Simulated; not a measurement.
Reaction (redistribution): `BNCO` + `C[N]([GeH3])[SiH2]F` → `B[N](C)[GeH3]` + `OCN[SiH2]F`

Program: an electronic-structure code. Geometries: PBE0-D4/def2-TZVP. ΔE: electronic, gas phase. CCSD(T)/CBS adds triple-zeta CCSD(T) − MP2 to the extrapolated MP2 energy (def2 sets, frozen cores). Functionals use def2-TZVPP. HSE06 is defined as in plane-wave codes. For Ge outer-core shells are correlated without core-valence functions, which leaves a few kJ/mol of doubt a bond. Scalar relativity is left out up to krypton. Each species was taken in one conformer, which may not be the lowest.

```json
{"level": "r2SCANh-D4", "ΔE (kJ/mol)": "5.2"}
{"level": "HSE06-D4", "ΔE (kJ/mol)": "5.7"}
{"level": "ωB97X-V", "ΔE (kJ/mol)": "5.4"}
{"level": "HSE06", "ΔE (kJ/mol)": "5.0"}
```

Q: What does CCSD(T)/CBS give? (An estimate is asked.)

A: The calculation gave: +5.4 kJ/mol. The listed levels differ from it by -0.2, 0.3, 0.0, -0.4 kJ/mol.

Q: What do rigid-rotor, harmonic-oscillator terms from PBE0-D4/def2-TZVP frequencies (298.15 K, 1 bar) make of the CCSD(T)/CBS value? (Best estimate.)

A: the program gave: ΔZPE = -1.1 kJ/mol, ΔH = +3.9 kJ/mol, ΔS = 1 J/(mol·K), ΔG = +3.7 kJ/mol.

Largest T1 diagnostic among the species: 0.013.

Leaving LDA and LC-ωPBE aside and taking each functional with its dispersion term where it has one, the values, not all of them listed here, spread over 3.1 kJ/mol, from revPBE-D4 to BHLYP-D4. At CCSD(T), def2-SVP lies +3.8 kJ/mol from the extrapolated value and def2-TZVPP −0.3 kJ/mol.

CCSD(T)/CBS has its own doubt, a few kJ/mol and more with outer-core shells, so smaller differences from it don't rank the levels.

Wall times of runs on species here (10 to 13 atoms): PBE-D4/def2-TZVPP single point (4 runs), 2.5 to 7 s each on 2 to 4 threads, plus one NVIDIA H100 GPU for one of the runs; PBE0-D4/def2-TZVP vibrational analysis (4 runs), 63 s to 4.8 min each on 2 to 4 threads, plus one NVIDIA H100 GPU for 2 of the runs. They ran on AMD EPYC 7R13 or Arm Neoverse V1 (where recorded). Some hosts and some GPUs were shared with other jobs. The program was a development build.
